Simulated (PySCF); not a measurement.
## Correlation energy of W (tungsten, neutral)

[Xe] 4f14 5d5 6s1, high-spin 7S determinant (an excited configuration). Calculation: PySCF 2.14, in def2-TZVPPD with the def2 core potential (60 electrons) (6s5p3d2f1g, 59 functions); scalar relativity through the core potential. Frozen: 5s2 5p6; 6 electrons correlated.

| level | correlation energy (mhartree) |
| --- | --- |
| CCSD | -83.10 |
| (T) | -2.28 |
| CCSD(T) | -85.38 |

Diagnostics: T1 = 0.0067, D1 = 0.0176, largest double amplitude 0.032.

Cost of the coupled-cluster step: about 3 core-seconds, for 6 correlated electrons.
